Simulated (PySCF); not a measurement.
# Mayer bond orders and bond lengths

Compound: C5H7FNP.
SMILES with atom numbers: `[CH3:1][CH2:2][n:3]1[cH:4][p:5][c:6]([F:7])[cH:8]1` (hydrogens: H9, H10, H11 on C1; H12, H13 on C2; H14 on C4; H15 on C8)

Geometry (GFN2-xTB, Å), atoms numbered from 1 in this order:
```
atom  x, y, z in Å
C1    -1.9205   -0.2466    0.5421
C2    -1.0118   -0.3258   -0.6835
N3     0.3246    0.1205   -0.3734
C4     0.7163    1.4096   -0.4538
P5     2.3244    1.7153    0.0692
C6     2.4285   -0.0099    0.4179
F7     3.5208   -0.6207    0.9153
C8     1.2840   -0.6942    0.1269
H9    -2.9195   -0.5887    0.2864
H10   -1.5317   -0.8697    1.3441
H11   -1.9823    0.7784    0.9001
H12   -1.4098    0.3039   -1.4836
H13   -0.9597   -1.3564   -1.0447
H14    0.0234    2.1392   -0.8338
H15    1.1089   -1.7469    0.2489
```

Bond orders from the PBE0/pcSseg-1 density (PySCF). Isolated species at its GFN2-xTB geometry (one conformer only).

Question: Where do the orders between heavy atoms depart from those drawn in the SMILES?

Answer: The largest departure is 0.406, at C8–N3 (drawn aromatic, 1.094), counting aromatic bonds as 1.5. The bonds drawn aromatic range from 1.09 to 1.48.

Question: Set the Mayer orders of the bonds beside their lengths.

Answer: 
| bond | drawn as | length (Å) | Mayer order |
| --- | --- | --- | --- |
| C1–C2 | single | 1.528 | 1.050 |
| C2–N3 | single | 1.443 | 0.906 |
| N3–C4 | aromatic | 1.350 | 1.219 |
| C4–P5 | aromatic | 1.718 | 1.410 |
| P5–C6 | aromatic | 1.763 | 1.220 |
| C6–F7 | single | 1.347 | 0.922 |
| C6–C8 | aromatic | 1.365 | 1.478 |
| C8–N3 | aromatic | 1.354 | 1.094 |
| C1–H9 | single | 1.086 | 0.964 |
| C1–H10 | single | 1.087 | 0.962 |
| C1–H11 | single | 1.088 | 0.962 |
| C2–H12 | single | 1.093 | 0.949 |
| C2–H13 | single | 1.093 | 0.947 |
| C4–H14 | single | 1.076 | 0.952 |
| C8–H15 | single | 1.074 | 0.954 |

Bonds between the same two heavy elements. C–C: lowest C1–C2 (1.050, 1.528 Å), highest C6–C8 (1.478, 1.365 Å). C–N: lowest C2–N3 (0.906, 1.443 Å), highest N3–C4 (1.219, 1.350 Å). C–P: lowest P5–C6 (1.220, 1.763 Å), highest C4–P5 (1.410, 1.718 Å).

Question: Sum the orders of all bonds at each heavy atom with more than one neighbour and set the sums beside the valence in the SMILES.

Answer: C1 3.938 (drawn 4), C2 3.852 (drawn 4), N3 3.219 (drawn 3), C4 3.581 (drawn 4), P5 2.630 (drawn 3), C6 3.620 (drawn 4), C8 3.526 (drawn 4). Orders between atoms that aren't bonded are not in these sums.

Mayer orders depend on the basis set.

The PBE0/pcSseg-1 NMR shielding run behind this (15 atoms in its input) took 46 s on one thread (processor not recorded).
